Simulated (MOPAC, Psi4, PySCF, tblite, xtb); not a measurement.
Dimer CrO3 ··· CO (SMILES [O]=[Cr](=[O])=[O] and [C-]#[O+]) at R = 2.67 Å between the centres of mass, closest contact 1.95 Å (lowest of the rigid-body minima from ten starts at GFN2-xTB). Geometry in Å and degrees:

```
Cr
O 1 1.5762
O 1 1.5763 2 115.40
O 1 1.5764 2 115.45 3 -138.86
C 1 1.9517 2 73.77 3 94.32
O 5 1.1249 1 152.33 2 -50.93
```

Computed with: GFN2-xTB (tblite); B3LYP/def2-TZVP, counterpoise-corrected (Psi4); B3LYP-D3(BJ)/def2-TZVP, counterpoise-corrected (Psi4); PBE/def2-TZVP, counterpoise-corrected (Psi4); PBE-D3(BJ)/def2-TZVP, counterpoise-corrected (Psi4); wB97X-D/def2-TZVP, counterpoise-corrected (Psi4); PM7, restricted, heats of formation (MOPAC); GFN1-xTB (xtb); RKS-B3LYP/6-31G* = PySCF with restricted B3LYP/6-31G*, spherical d, no counterpoise correction; RKS-LDA (SVWN5)/6-31G* = restricted LDA (SVWN5)/6-31G*, spherical d, no counterpoise correction in PySCF; RKS-BP86/6-31G* = restricted BP86/6-31G*, spherical d, no counterpoise correction (PySCF).

Question: What interaction energy does each level give?

Answer: 
```csv
method,E_int / kcal/mol
GFN2-xTB,-69.00
GFN1-xTB,-61.86
RKS-LDA (SVWN5)/6-31G*,-43.85
RKS-BP86/6-31G*,-27.82
PBE-D3(BJ)/def2-TZVP,-25.52
RKS-B3LYP/6-31G*,-24.82
PBE/def2-TZVP,-23.97
B3LYP-D3(BJ)/def2-TZVP,-21.91
PM7,-20.62
wB97X-D/def2-TZVP,-20.16
B3LYP/def2-TZVP,-19.01
```
